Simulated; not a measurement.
Basis-set series for C₂H₇BOSe. Total charge 0; spin multiplicity 1. The bonds changed during the relaxation, so this is another structure than the one it started from. The geometry is a stationary point of PBE0-D4/def2-TZVP. It is one conformer, not always the lowest.

Z-matrix (Å, degrees):
```
B
Se 1 2.176
C 1 1.542 2 69.5
H 1 1.195 2 108.6 3 113.9
H 1 1.196 2 106.4 3 -113.8
H 2 1.469 1 97.7 3 -88.4
O 3 1.334 1 122.4 2 -103.5
H 3 1.093 1 122.0 2 90.9
C 7 1.415 3 115.8 1 163.6
H 9 1.095 7 109.9 3 -68.7
H 9 1.095 7 110.8 3 52.3
H 9 1.088 7 107.1 3 171.9
```

```tsv
functional	basis	functions	energy (Eh)	HOMO (eV)	LUMO (eV)
PBE0-D4	def2-SVP	123	-2581.10317	-7.27	-0.59
PBE0-D4	def2-QZVPP	527	-2581.66255	-7.35	-0.86
ωB97M-V	def2-SVP	123	-2581.36268	-9.36	1.47
ωB97M-V	def2-QZVPP	527	-2581.92870	-9.45	0.97
```

(1) Give the rows for def2-TZVPP. (Estimate.)

## Answers

(1) Computed: 
```json
{"functional": "PBE0-D4", "basis": "def2-TZVPP", "functions": "270", "energy (Eh)": "-2581.60178", "HOMO (eV)": "-7.34", "LUMO (eV)": "-0.81"}
{"functional": "ωB97M-V", "basis": "def2-TZVPP", "functions": "270", "energy (Eh)": "-2581.86994", "HOMO (eV)": "-9.44", "LUMO (eV)": "1.10"}
```

Positive LUMOs are unbound and depend on the basis. Scalar relativity is left out up to krypton.

Wall-clock times of runs on this molecule (12 atoms): PBE0-D4/def2-SVP single point, 0.7 s; wB97M-V/def2-SVP single point, 2 s; B97M-V/def2-TZVPP single point, 4 s; wB97M-V/def2-TZVPP single point, 5.5 s; wB97M-V/def2-QZVPP single point, 9.5 s; PBE0-D4/def2-TZVP vibrational analysis, 90 s. They ran on 4 threads of AMD EPYC 9R45. The hosts were shared, and the program was a development build.
